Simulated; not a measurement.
Question: Pu+, configuration [Rn] 5f6 7s1. Method: scalar-relativistic Kohn-Sham, r2SCAN, spin-polarised, spherical densities, finite nucleus; open shells are filled with parallel spins first (spin-orbit coupling, left out, can overturn this in heavy ions); meta-GGA in the generalised Kohn-Sham scheme; Fermi nuclear charge, rms radius 5.8948 fm; computed with a radial shooting solver on a logarithmic mesh with Libxc functionals. Some entries of the table are withheld. Estimate them.

orbital  occ.  eigenvalue (hartree)  r(max) (bohr)  <r> (bohr)
1s up       1             -4495.021       0.007815     0.01322
1s down     1             -4495.021       0.007815     0.01322
2s down     1             -848.9403        0.04671     0.05548
2s up       1             -848.9400        0.04671     0.05548
2p down     3             -700.3034        0.04015     0.05199
2p up       3             -700.3033        0.04015     0.05199
3s up       1             -216.5177         0.1323      0.1431
3s down     1             -216.4875         0.1323      0.1431
3p up       3             -175.3260         0.1356      0.1478
3p down     3             -175.2944         0.1356      0.1478
3d up       5             -140.5704         0.1111      0.1347
3d down     5             -140.5466         0.1111      0.1347
4s up       1             -56.28755         0.2944      0.3092
4s down     1             -56.27280         0.2945      0.3093
4p up       3             -42.79324         0.3154      0.3336
4p down     3             -42.78350         0.3155      0.3337
4d up       5             -29.52078         0.3184      0.3460
4d down     5             -29.50886         0.3184      0.3460
4f up       7             -15.63145         0.2761      0.3406
4f down     7             -15.60617         0.2762      0.3405
5s up       1             -12.78385         0.6105      0.6426
5s down     1             -12.69629         0.6090      0.6403
5p up       3              -8.60203         0.6785      0.7236
5p down     3              -8.47716         0.6762      0.7203
5d up       5              -4.24148         0.7638      0.8460
5d down     5              -4.08198         0.7606      0.8422
6s up       1              -2.11224          1.297       1.418
6s down     1              -1.96892          1.306       1.442
6p up       3              -1.10919          1.555         (1)
6p down     3              -1.00601          1.574         (2)
7s up       1              -0.34611          3.327       3.750
5f up       6              -0.33857         0.9911       1.381
6d up       0              -0.26356          2.331       2.999
7p up       0              -0.18781          4.244         (3)
5f down     0              -0.17641         0.9901       1.471

Answer: 
(1) 6p up <r> (bohr): 1.762
(2) 6p down <r> (bohr): 1.794
(3) 7p up <r> (bohr): 4.752

Time and hardware: the calculation behind this took 0.43 s on one thread (processor not recorded).
